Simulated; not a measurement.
The numbers below are computed, except where a source is named.
All-electron atom: At0.375+ in [Ne] 3s(up 1, down 0.625) 3p6 3d10 4s2 4p6 4d10 4f14 5s2 5p6 5d10 6s2 6p5 (fractional occupations, a model configuration). Level of theory: scalar-relativistic Kohn-Sham, r2SCAN, spin-polarised, spherical densities, finite nucleus; open shells are filled with parallel spins first (spin-orbit coupling, left out, can overturn this in heavy ions); meta-GGA in the generalised Kohn-Sham scheme; Fermi nuclear charge, rms radius 5.5391 fm (a radial shooting solver on a logarithmic mesh with Libxc functionals).

Normalised radial functions P(r) = r R(r), r in bohr:

```
   r/bohr * 5p down, o 5d up (the largest magnitude, 1.26, reaches the edge; | marks zero, & curves that meet)
0.0009291                             &
 0.001082                             &
 0.001259                             &
 0.001466                             &
 0.001707                             &
 0.001971                             &
 0.002294                             &
 0.002671                             &
  0.00311                             &
  0.00362                             o*
 0.004214                             o*
 0.004906                             o*
 0.005712                             o*
 0.006649                             o *
 0.007741                             o *
 0.009012                             o *
  0.01049                             o  *
  0.01221                             o   *
  0.01422                             o   *
  0.01655                             o    *
  0.01927                             |o    *
  0.02225                             |o    *
  0.02591                             |o     *
  0.03016                             | o    *
  0.03511                             |  o   *
  0.04087                             |  o   *
  0.04758                             |   o*
   0.0554                             |  *  o
  0.06449                             |*     o
  0.07508                          *  |       o
   0.0874                       *     |       o
   0.1017                    *        |       o
   0.1185                   *         |      o
   0.1379                   *         |    o
   0.1605                       *     | o
   0.1869                           o*|
   0.2176                       o     |     *
   0.2513                   o         |           *
   0.2925                 o           |              *
   0.3405                 o           |             *
   0.3964                     o       |       *
   0.4615                          o *|
   0.5373                  *          |    o
   0.6255         *                   |            o
   0.7281   *                         |                  o
   0.8477  *                          |                     o
   0.9868     *                       |                      o
    1.149          *                  |                    o
    1.337                *            |                 o
    1.557                     *       |            o
    1.813                         *   |        o
     2.11                           * |     o
    2.457                            *|  o
    2.837                             * o
    3.303                             *o
    3.845                             &
    4.476                             &
    5.211                             &
    6.066                             &
    7.062                             &
    8.221                             &
```

5p down: eigenvalue -126.47 eV, 3 radial nodes at r = 0.0662, 0.190, 0.457 bohr, <r> = 0.889 bohr, 90 % of the charge inside 1.27 bohr. 5d up: eigenvalue -46.561 eV, 2 radial nodes at r = 0.174, 0.487 bohr, <r> = 1.11 bohr, 90 % of the charge inside 1.64 bohr.

Cost: the calculation behind this took 0.33 s of wall time on one thread (processor not recorded).
